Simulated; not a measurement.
Mulliken charges of C2H5BBrF (`BCC(F)Br`) from B3LYP/def2-TZVPP (PBE0-D4/def2-TZVP geometry).

| atom | x (Å) | y (Å) | z (Å) | charge (e) |
| --- | --- | --- | --- | --- |
| B1 | -1.480 | 0.243 | -0.231 | -0.085 |
| C2 | -0.053 | -0.348 | -0.438 | -0.146 |
| C3 | 0.982 | 0.145 | 0.529 | 0.162 |
| F4 | 0.665 | -0.253 | 1.791 | -0.201 |
| Br5 | 2.768 | -0.539 | 0.110 | -0.133 |
| H6 | -1.664 | 1.206 | 0.453 | 0.044 |
| H7 | -2.402 | -0.244 | -0.816 | 0.049 |
| H8 | 0.232 | -0.047 | -1.459 | 0.087 |
| H9 | -0.057 | -1.442 | -0.467 | 0.106 |
| H10 | 1.094 | 1.229 | 0.531 | 0.118 |

By hand: the dipole of these point charges (1 e Å = 4.8032 D).

Σ q r = (-0.257, 0.205, -0.339) e Å, of length 0.472 e Å = 2.27 D.

How does the dipole of the full density compare? (Estimate.)

Computed: (-0.266, 0.149, -0.300) e Å, 2.05 D; the point charges give 1.11 times that, at 7° from its direction.

Point charges leave out the atoms' own dipoles, such as those of lone pairs, and Mulliken's split depends on the basis, so the close match here is no proof of good charges.

B3LYP here is the variant with VWN-RPA as its local correlation; programs differ in this.

Wall times of runs on this molecule (10 atoms): PBE0-D4/def2-TZVPP single point, 2.7 s; PBE0-D4/def2-TZVP relaxation, 47 s. They ran on 4 threads of Arm Neoverse V2. The hosts were shared, so the times are rough. The program was a development build.
